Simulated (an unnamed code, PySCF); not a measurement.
C4H4N2, triplet, geometry from GFN2-xTB (a higher spin typed on purpose: for a closed-shell molecule this is an excited state), with bond 10-6 at 2.4 times its length. Base run: PySCF with CASSCF(4,6)/6-31G.

PySCF was given this input:
```python
from pyscf import gto, scf, mcscf
import numpy

mol = gto.Mole()
mol.atom = '''
    C    -1.37318465    0.08216293   -0.00100551
    C    -0.72140607   -1.13742912   -0.01256398
    N     0.65401342   -1.17491160   -0.01109996
    C     1.35936842   -0.08133625    0.00099539
    N     0.78942773    1.08854495    0.01215692
    C    -0.58064876    1.21533608    0.01161055
    H    -2.44993759    0.14658921   -0.00179396
    H    -1.22678749   -2.08622787   -0.02291498
    H     2.43716698   -0.14582510    0.00178461
    H    -1.51342026    3.62083779    0.03488179
'''
mol.basis = '6-31g'
mol.spin = 2
mol.verbose = 3
mol.build()

mf = scf.ROHF(mol)
mf.kernel()
mc = mcscf.CASSCF(mf, 6, 4)
mc.fix_spin_(ss=2.0)
mc.kernel()
occ = numpy.linalg.eigvalsh(mc.fcisolver.make_rdm1(mc.ci, mc.ncas, mc.nelecas))[::-1]
ss = mc.fcisolver.spin_square(mc.ci, mc.ncas, mc.nelecas)[0]
print('natural occupations', occ.round(4), ' <S^2>', round(ss, 4))
```

Programs used: unnamed code, PySCF; a row that names a program was run with it.

The base run was repeated with changes; each row names its change, and settings that it needs were set with it.

```
change                                                ΔE vs base (kcal/mol)            natural occupations  <S^2> of the state        outcome
----------------------------------------------------  ---------------------  -----------------------------  ------------------  -------------
base                                                                  0.000  1.94 1.00 1.00 0.05 0.01 0.00                2.00      converged
orbitals = fixed (CASCI); correction = SC-NEVPT2                     -331.2  1.96 1.00 1.00 0.03 0.01 0.00                2.00      converged
conv_tol = 1e-5                                                       0.000  1.94 1.00 1.00 0.05 0.01 0.00                2.00      converged
code = unnamed                                                         0.021                              -                   -      converged
active space = 6 electrons, 7 orbitals                                    ?                              ?                2.00      converged
state_average = 2 states                                               4.02                              -                   -      converged
orbitals = fixed (CASCI)                                                  ?  1.96 1.00 1.00 0.03 0.01 0.00                2.00      converged
fix_spin_ = off                                                       0.000  1.94 1.00 1.00 0.05 0.01 0.00                2.00      converged
active space = 6 electrons, 5 orbitals                                -1.37       1.99 1.94 1.01 1.00 0.07                2.00      converged
code = unnamed; correction = SC-NEVPT2, all electrons                      ?                              -                   -      converged
active space = 10 electrons, 8 orbitals                                   -                              -                   -  not converged
```

Q: Complete the blanks.

A: 
- active space = 6 electrons, 7 orbitals, ΔE vs base (kcal/mol): -18.59
- active space = 6 electrons, 7 orbitals, natural occupations: 1.94 1.90 1.00 1.00 0.10 0.06 0.00
- orbitals = fixed (CASCI), ΔE vs base (kcal/mol): 6.95
- code = unnamed; correction = SC-NEVPT2, all electrons, ΔE vs base (kcal/mol): -327.2

Active orbitals are taken around the Fermi level unless the row says otherwise; CASSCF can end in different local minima, and two programs can end on different orbitals. State-averaged rows give the lowest state.

Open shells are given as the SCF converged; they aren't shown to be the lowest states, and a large step between rows can be another state.

The unnamed code warned in this series: other orbitals give a lower active-space energy.
